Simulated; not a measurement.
Fr I, 87 electrons, occupied as [Rn] 7s1.

Method: non-relativistic Kohn-Sham, LDA (Slater exchange, Perdew-Wang correlation), spin-unpolarised, spherical densities, point nucleus; relativity is left out, which matters for an element this heavy; computed with a radial shooting solver on a logarithmic mesh with Libxc functionals.

Energy parts (hartree):
| part | energy |
|---|---|
| total | -22470.2839 |
| kinetic | 22463.5738 |
| electron-nucleus | -53382.4047 |
| Hartree | 8837.2824 |
| exchange-correlation | -388.7355 |

Orbitals (lengths in bohr, moments of r in powers of bohr; r(max) is where P^2 peaks):
orbital,occ.,eigenvalue (hartree),<r^2>,<1/r>,r(max)
1s,2,-3283.263,0.0004043,86.40,0.01155
2s,2,-561.7304,0.006237,20.43,0.06260
2p,6,-542.4142,0.004585,20.48,0.04846
3s,2,-137.9595,0.03796,7.996,0.1699
3p,6,-128.6070,0.03473,7.960,0.1593
3d,10,-111.0851,0.02643,7.906,0.1245
4s,2,-32.86081,0.1750,3.572,0.3737
4p,6,-28.64792,0.1769,3.493,0.3710
4d,10,-20.81225,0.1791,3.332,0.3597
4f,14,-10.05044,0.1788,3.064,0.3099
5s,2,-6.50926,0.7876,1.603,0.7874
5p,6,-4.97303,0.8796,1.507,0.8184
5d,10,-2.36075,1.191,1.284,0.9037
6s,2,-0.84170,4.391,0.6481,1.771
6p,6,-0.46609,6.045,0.5524,1.995
7s,1,-0.07623,40.77,0.2059,5.098

The highest occupied level is 7s at -2.074 eV. Virial ratio -V/T = 2.00030. The density falls to 0.001 e/bohr^3 at r = 4.88 bohr. The electron density at the nucleus is 4.737e+05 e/bohr^3.

The run behind this took 0.18 s of wall time on one thread (processor not recorded).
